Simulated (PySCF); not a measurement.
Isomers of C6H8N2O.

All values: CAM-B3LYP/def2-SVPD (PySCF) at GFN2-xTB geometries, gas phase, one conformer each. Core orbitals are frozen in the response; Δα² is half the sum of the squared differences of the principal polarisabilities.

Question: Rank by polarisability anisotropy Δα, lowest first.
A. `[CH3:1][c:2]1[n:3][c:4]([CH:5]2[CH2:6][CH2:7]2)[n:8][o:9]1` with N3–C4–C5–C6 -35°
B. `[CH3:1][O:2][c:3]1[cH:4][c:5]([CH3:6])[cH:7][n:8][n:9]1` with C1–O2–C3–C4 180°
C. `[CH3:1][O:2][c:3]1[n:4][cH:5][cH:6][n:7][c:8]1[CH3:9]` with C1–O2–C3–N4 0°
D. `[CH2:1]=[N:2][C@@H:3]1[CH:4]=[CH:5][C@H:6]1[NH:7][CH:8]=[O:9]` with C1–N2–C3–C4 134°, C5–C6–N7–C8 -158°, C6–N7–C8–O9 3°

Answer: D (4.58 Å³), A (5.44 Å³), C (7.27 Å³), B (8.06 Å³).

Question: Rank by mean static polarisability, lowest first.
A. `[CH3:1][c:2]1[n:3][c:4]([CH:5]2[CH2:6][CH2:7]2)[n:8][o:9]1` with N3–C4–C5–C6 -35°
B. `[CH3:1][c:2]1[n:3][nH:4][c:5]([CH:6]=[O:7])[c:8]1[CH3:9]` with N4–C5–C6–O7 0°
C. `[CH2:1]=[N:2][C@@H:3]1[CH:4]=[CH:5][C@H:6]1[NH:7][CH:8]=[O:9]` with C1–N2–C3–C4 134°, C5–C6–N7–C8 -158°, C6–N7–C8–O9 3°

Answer: A (12.18 Å³), C (12.62 Å³), B (13.17 Å³).

Question: Rank by dipole moment, highest first.
A. `[CH3:1][O:2][c:3]1[cH:4][c:5]([CH3:6])[cH:7][n:8][n:9]1` with C1–O2–C3–C4 180°
B. `[CH2:1]=[N:2][C@@H:3]1[CH:4]=[CH:5][C@H:6]1[NH:7][CH:8]=[O:9]` with C1–N2–C3–C4 134°, C5–C6–N7–C8 -158°, C6–N7–C8–O9 3°
C. `[CH3:1][O:2][c:3]1[n:4][cH:5][cH:6][n:7][c:8]1[CH3:9]` with C1–O2–C3–N4 0°
D. `[CH3:1][c:2]1[n:3][c:4]([CH:5]2[CH2:6][CH2:7]2)[n:8][o:9]1` with N3–C4–C5–C6 -35°

Answer: B (3.37 D), A (3.11 D), D (1.99 D), C (1.40 D).

All values together:

| SMILES | μ (D) | HOMO (eV) | LUMO (eV) | α (Å³) | Δα (Å³) |
| --- | --- | --- | --- | --- | --- |
| Cc1n[nH]c(C=O)c1C | 3.10 | -8.69 | -0.86 | 13.17 | 8.21 |
| Cc1nc(C2CC2)no1 | 1.99 | -8.93 | 0.72 | 12.18 | 5.44 |
| C=N[C@@H]1C=C[C@H]1NC=O | 3.37 | -8.26 | 0.54 | 12.62 | 4.58 |
| COc1cc(C)cnn1 | 3.11 | -8.00 | -0.09 | 13.00 | 8.06 |
| COc1nccnc1C | 1.40 | -8.14 | -0.02 | 13.07 | 7.27 |

Conformers: `[CH3:1][c:2]1[n:3][nH:4][c:5]([CH:6]=[O:7])[c:8]1[CH3:9]` with N4–C5–C6–O7 0°; `[CH3:1][c:2]1[n:3][c:4]([CH:5]2[CH2:6][CH2:7]2)[n:8][o:9]1` with N3–C4–C5–C6 -35°; `[CH2:1]=[N:2][C@@H:3]1[CH:4]=[CH:5][C@H:6]1[NH:7][CH:8]=[O:9]` with C1–N2–C3–C4 134°, C5–C6–N7–C8 -158°, C6–N7–C8–O9 3°; `[CH3:1][O:2][c:3]1[cH:4][c:5]([CH3:6])[cH:7][n:8][n:9]1` with C1–O2–C3–C4 180°; `[CH3:1][O:2][c:3]1[n:4][cH:5][cH:6][n:7][c:8]1[CH3:9]` with C1–O2–C3–N4 0°.

Time and hardware: 5 timed runs behind this (TDDFT CAM-B3LYP/def2-SVPD; inputs of 17 atoms) took 43 s to 3 min of wall time each (median 80 s), on one thread of Arm Neoverse V1 or Intel Xeon (where recorded). Some hosts were shared with other jobs, which can slow a run.
